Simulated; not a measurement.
The numbers below are computed, except where a source is named.
All-electron atom: Lr XXVI in [Xe] 4f14 5d10.

Level of theory: scalar-relativistic Kohn-Sham, exchange-only LDA, spin-polarised, spherical densities, point nucleus (a radial shooting solver on a logarithmic mesh with Libxc functionals).

Energy parts (Ry):
part                    energy
total              -74591.8317
kinetic             93558.5996
electron-nucleus  -190514.3497
Hartree             23421.0735
exchange            -1057.1551

Orbitals (lengths in bohr, moments of r in powers of bohr):
orbital  occ.  eigenvalue (Ry)      <r>      <r^2>  <1/r>
1s          2        -11383.17  0.01138  0.0001857  154.7
2s          2        -2265.092  0.04779   0.002735  36.44
2p          6        -1797.860  0.04635   0.002642  27.98
3s          2        -626.4639   0.1239    0.01761  13.21
3p          6        -500.1656   0.1312    0.01999  10.90
3d         10        -410.7604   0.1201    0.01684  9.953
4s          2        -203.0542   0.2648    0.07913  5.806
4p          6        -161.9131   0.2908    0.09598  4.906
4d         10        -127.7873   0.2996     0.1031  4.425
4f         14        -94.13435   0.2867    0.09498  4.094
5s          2        -80.97798   0.5211     0.3030  2.778
5p          6        -66.91773   0.5834     0.3804  2.379
5d         10        -54.11277   0.6401     0.4608  2.097

The highest occupied level is 5d at -736.24 eV. For comparison, the ionisation energy in NIST's Atomic Spectra Database is 745 eV (theoretical). In exact Kohn-Sham theory the highest level is minus the ionisation energy, but local and semilocal functionals leave it too shallow, through self-interaction and a potential that decays too fast; potentials with the right tail come closer. Summed over all electrons, <r^2> = 10.94 bohr^2, which gives a Langevin (diamagnetic) susceptibility term of -8.66 x 10^-6 cm^3/mol. The density falls to 0.001 e/bohr^3 at r = 1.56 bohr.

Beside tabulated values, note that scalar-relativistic runs lack spin-orbit coupling.

Timing: the run behind this took 0.32 s (wall time) on one thread (processor not recorded).
